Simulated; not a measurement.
Cf+, 97 electrons, occupied as [Rn] 5f10 7s1 (the NIST ground configuration). Method: Dirac Kohn-Sham, HCTH/407, spin-unpolarised, spherical densities, finite nucleus; open shells fill j = l - 1/2 first; Fermi nuclear charge, rms radius 5.84 fm (estimated from 0.836 A^(1/3) + 0.57 fm); computed with a radial shooting solver on a logarithmic mesh with Libxc functionals.

Unscreened Slater integrals over Kohn-Sham orbitals (eV). Large and small components are both included.

\begin{tabular}{lr}
integral & value \\ \hline
F0(7s1/2,7s1/2) & 6.6938 \\
F0(7s1/2,5f7/2) & 8.4976 \\
G3(7s1/2,5f7/2) & 0.50080 \\
F0(7s1/2,5f5/2) & 8.5245 \\
G3(7s1/2,5f5/2) & 0.45833 \\
F0(7s1/2,6p3/2) & 8.2178 \\
G1(7s1/2,6p3/2) & 1.0090 \\
F0(5f7/2,5f7/2) & 20.738 \\
F2(5f7/2,5f7/2) & 10.077 \\
F4(5f7/2,5f7/2) & 6.5173 \\
F6(5f7/2,5f7/2) & 4.7643 \\
F0(5f7/2,5f5/2) & 21.110 \\
F2(5f7/2,5f5/2) & 10.280 \\
F4(5f7/2,5f5/2) & 6.6559 \\
G2(5f7/2,5f5/2) & 10.263 \\
G4(5f7/2,5f5/2) & 6.6477 \\
G6(5f7/2,5f5/2) & 4.8630 \\
F0(5f7/2,6p3/2) & 16.117 \\
F2(5f7/2,6p3/2) & 6.9030 \\
G2(5f7/2,6p3/2) & 4.5049 \\
G4(5f7/2,6p3/2) & 3.2963 \\
F0(5f5/2,5f5/2) & 21.499 \\
F2(5f5/2,5f5/2) & 10.502 \\
F4(5f5/2,5f5/2) & 6.8102 \\
F0(5f5/2,6p3/2) & 16.282 \\
F2(5f5/2,6p3/2) & 6.8466 \\
G2(5f5/2,6p3/2) & 4.3038 \\
G4(5f5/2,6p3/2) & 3.1750 \\
F0(6p3/2,6p3/2) & 14.196 \\
F2(6p3/2,6p3/2) & 7.7269 \\
\end{tabular}

Cost: the calculation behind this took 0.23 s of wall time on one thread (processor not recorded).
